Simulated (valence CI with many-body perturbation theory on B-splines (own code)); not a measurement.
# Fm77+: what the settings do

Calculated by configuration interaction combined with many-body perturbation theory (CI+MBPT): five valence electrons over a frozen Dirac-Fock core [Ar], a basis of 6 s, 6 p, 5 d, 5 f, 1 g functions for each j, with the one-electron correlation potential Σ1, the two-electron term Σ2, the three-electron term Σ3, Breit, model QED; selected CI, second order for the rest, scaled by the run's own slope (own B-spline code, finite nucleus).

The last digits are not significant, and no measured levels were compared; by estimate large intervals hold to a few tenths of a per cent, small ones and those within an open d or f shell to about a per cent. Only levels of the ground parity were solved; by the run's estimate the other parity begins above the list, which can be wrong where configurations are misplaced.

The reference run has the lowest level (3d3/2^4 3d5/2) J=5/2 and an ionisation energy of 10156.2 eV. Its largest variational space holds 9999 state functions.

Levels are named by their leading jj configuration (3d3/2^4 stands for four electrons in 3d with j = 3/2), which in mixed levels can hold well under half, so a name can repeat and another be missing. Letters in brackets count levels of one name in rising energy.

Changed runs:
A. natural orbitals for correlation on → off; highest l with Σ1, explicit Σ2 and valence Breit (higher l get mean screening factors) 3 → 1
B. size limit of the variational space 10000 → 1500; highest l in the core sums 6 → 3; second order for the rest on → off
C. scale of Σ1 1 → 1.1; hole-hole ladder in Σ2 on → off
D. start configuration 3d5 → 4d5 (bad on purpose)

Excitation energies of the reference run in cm⁻¹, and shifts in cm⁻¹:

| Level | Reference | A | B | C |
| --- | --- | --- | --- | --- |
| (3d3/2^3 3d5/2^2) J=5/2 [a] | 2224920 | -20640 | +1135 | -4449 |
| (3d3/2^3 3d5/2^2) J=11/2 | 2340260 | +29205 | -946 | -8382 |
| (3d3/2^3 3d5/2^2) J=7/2 [a] | 2344070 | -2076 | +473 | -4312 |
| (3d3/2^3 3d5/2^2) J=3/2 [a] | 2381340 | -21165 | -1475 | -179 |
| (3d3/2^3 3d5/2^2) J=9/2 | 2425010 | +11790 | +217 | -5499 |
| (3d3/2^3 3d5/2^2) J=5/2 [b] | 2483730 | +510 | +1779 | -867 |
| (3d3/2^3 3d5/2^2) J=7/2 [b] | 2529380 | +1437 | +742 | -2360 |
| (3d3/2^3 3d5/2^2) J=1/2 | 2561330 | -13424 | -3040 | +1368 |
| (3d3/2^3 3d5/2^2) J=3/2 [b] | 2779470 | -20161 | -1761 | +9832 |
| Ionisation energy (eV) | 10156.2 | -12.4 | +0.3 | -0.31 |

Run D: It gave no result: the start configuration must fill the lowest shells above the core. The program said: "4d is not the lowest shell of its kind above the core".

Cost: 4 of the runs behind this took 10 to 20 s of wall time each, on one thread of Arm Neoverse V1. The hosts were shared with other jobs.
